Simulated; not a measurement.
p-cresol (C7H8O), singlet, geometry from GFN2-xTB. Base run: MP2/def2-SV(P) run with an electronic-structure code.

The program was given this input:
Input:
```yaml
crystal:
  periodic: [false, false, false]
  atoms:
    - {symbol: C, position_ang: [-2.83485466, 0.11645217, 0.39917449]}
    - {symbol: C, position_ang: [-1.35119902, 0.04253937, 0.19543320]}
    - {symbol: C, position_ang: [-0.48079655, 0.69822704, 1.05464705]}
    - {symbol: C, position_ang: [0.88746555, 0.65034956, 0.85778854]}
    - {symbol: C, position_ang: [1.41233797, -0.06087735, -0.21302987]}
    - {symbol: O, position_ang: [2.75310773, -0.13806513, -0.44684273]}
    - {symbol: C, position_ang: [0.54999479, -0.72197732, -1.08106165]}
    - {symbol: C, position_ang: [-0.81332749, -0.66596930, -0.87292005]}
    - {symbol: H, position_ang: [-3.32025483, -0.78818912, 0.04028342]}
    - {symbol: H, position_ang: [-3.07584159, 0.25269851, 1.45093519]}
    - {symbol: H, position_ang: [-3.24713136, 0.96147983, -0.15374877]}
    - {symbol: H, position_ang: [-0.87489984, 1.25504510, 1.89283045]}
    - {symbol: H, position_ang: [1.55226643, 1.16616706, 1.53910024]}
    - {symbol: H, position_ang: [3.22889816, 0.36194627, 0.22698678]}
    - {symbol: H, position_ang: [0.96800090, -1.27300046, -1.90846528]}
    - {symbol: H, position_ang: [-1.47362327, -1.18409113, -1.55337055]}
basis:
  gaussian:
    orbitals: def2-SV_P_.json
magnetization: {spin_polarized: false}
correlation: {method: mp2}
```
The basis file holds def2-SV(P) in the JSON format of the Basis Set Exchange.

Each row names what was changed in the base input (with any setting that the change needs).

```csv
change,ΔE vs base (kcal/mol),SCF-reference <S^2>
base,0.000,0.000
charge = 1; multiplicity = 2,195.4,0.923
charge = 1; multiplicity = 4,301.2,3.813
charge = -1; multiplicity = 2,60.38,0.835
charge = 0; multiplicity = 5,220.9,6.036
charge = 2; multiplicity = 1,517.7,0.000
charge = 0; multiplicity = 3,120.1,2.313
reference = unrestricted,15.86,0.361
```

All states are at the same geometry, so the differences are vertical. Another spin state of an ion may lie lower. Anions depend strongly on diffuse functions, and one that lies above the neutral species isn't bound at this level. A row whose <S^2> is well above S(S+1) is a mixture of spin states.
